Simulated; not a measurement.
Values are calculated unless marked as measured or tabulated.
Es XXVI, 74 electrons, occupied as [Kr] 4d10 4f14 5s2 5p4 5d6 5f2 (not the ground configuration).

Code: a radial shooting solver on a logarithmic mesh with Libxc functionals. Model: scalar-relativistic Kohn-Sham, LDA (Slater exchange, Perdew-Wang correlation), spin-polarised, spherical densities, finite nucleus; open shells are filled with parallel spins first (spin-orbit coupling, left out, can overturn this in heavy ions); Fermi nuclear charge, rms radius 5.85 fm (estimated from 0.836 A^(1/3) + 0.57 fm).

Energy parts (Ry):
| part | energy |
|---|---|
| total | -67041.3190 |
| kinetic | 81539.0176 |
| electron-nucleus | -168623.7862 |
| Hartree | 21038.2499 |
| exchange-correlation | -994.8003 |

Orbitals (lengths in bohr, moments of r in powers of bohr):
orbital  occ.  eigenvalue (Ry)      <r>
1s up       1        -10256.94  0.01221
1s down     1        -10256.88  0.01221
2s up       1        -2013.183  0.05117
2s down     1        -2013.050  0.05117
2p up       3        -1636.047  0.04873
2p down     3        -1635.912  0.04873
3s up       1        -555.3273   0.1322
3s down     1        -555.1890   0.1322
3p up       3        -452.3358   0.1381
3p down     3        -452.1905   0.1381
3d up       5        -372.7635   0.1261
3d down     5        -372.6077   0.1261
4s up       1        -181.3506   0.2833
4s down     1        -181.1653   0.2833
4p up       3        -147.6257   0.3080
4p down     3        -147.4345   0.3078
4d up       5        -117.2406   0.3174
4d down     5        -117.0239   0.3170
4f up       7        -86.43697   0.3057
4f down     7        -86.20556   0.3050
5s up       1        -75.19503   0.5577
5s down     1        -74.42424   0.5560
5p up       3        -63.55172   0.6160
5p down     1        -62.70649   0.6151
5d up       5        -52.08178   0.6723
5d down     1        -51.22672   0.6728
5f up       2        -40.60409   0.7373
5f down     0        -39.78955   0.7408
6s up       0        -40.36765   0.9701
6s down     0        -39.82050   0.9773
6p up       0        -35.42685    1.063
6p down     0        -34.97117    1.072
6d up       0        -30.26262    1.166
6d down     0        -29.89111    1.178
6f up       0        -25.00009    1.292
6f down     0        -24.70849    1.307

The highest occupied level is 5f up at -552.45 eV. Spin moment in Bohr magnetons: 8. The spin density at the nucleus is -261.0 e/bohr^3 (1s -44.1, 2s -28.9, 3s -5.8, 4s 22.9, 5s -205.1).

Time and hardware: the run behind this needed 0.39 s of wall time on one thread (processor not recorded).
